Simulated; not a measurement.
Ideal-gas functions of C$_{2}$H$_{3}$ClFSi, SMILES `C=C[Si](F)Cl` radical at 800 K and 1 bar, from a frequency run at PBE0-D4/def2-TZVP.

Molar mass 109.58 g/mol, point group C1 (symmetry number 1), electronic degeneracy 2, moments of inertia 138.591, 181.714, 302.723 u Å². Harmonic wavenumbers (cm⁻¹, unscaled): 92, 142, 221, 259, 356, 501, 565, 701, 888, 1002, 1007, 1029, 1280, 1433, 1650, 3139, 3153, 3228.

Use S(trans) = R[1.5 ln M + 2.5 ln T − 1.1517]; rotational temperatures θ = 24.2544 K / I; S(rot) = R[ln(√π/σ · √(T³/θAθBθC)) + 1.5]; for each mode x = 1.438777 ν̃/T, S = R[x/(eˣ − 1) − ln(1 − e⁻ˣ)] and H = RT x/(eˣ − 1); 1 cm⁻¹ = 0.0119627 kJ/mol; R = 8.31446 J/(mol·K).

**Question.** By hand: the entropy, in J/(mol·K).

**Answer.** Translation 187.9. Rotation: θ = 0.175, 0.1335, 0.0801 K, giving 126.7. Vibration, mode by mode: 23.28, 19.69, 16.04, 14.74, 12.16, 9.46, 8.53, 6.92, 5.25, 4.46, 4.43, 4.29, 3.00, 2.42, 1.78, 0.20, 0.19, 0.17, in all 137.0. Electronic 5.8. Sum 457.4 J/(mol·K).

**Question.** By hand: H − E and G − E in kJ/mol, counted from the electronic energy.

**Answer.** Zero-point energy ½ × 20646 × 0.0119627 = 123.5; thermal vibration 52.9; translation, rotation and pV give 4 RT = 26.6. H − E = 203.0 kJ/mol, and G − E = 203.0 − 800 × 457.4/1000 = -162.9 kJ/mol.

Vibration gives 30 % of the entropy, 43.0 J/(mol·K) of it from the modes under 150 cm⁻¹: soft modes count most, and the harmonic formula is weakest for them. The sum counts one conformer and one mirror image; others add a mixing term.

Wall-clock times of runs on this molecule (8 atoms): PBE0-D4/def2-TZVP relaxation, 40 s; PBE0-D4/def2-TZVP vibrational analysis, 80 s. They ran on 4 threads of Intel Xeon Platinum 8488C. The hosts were shared, so the times are rough. The program was a development build.
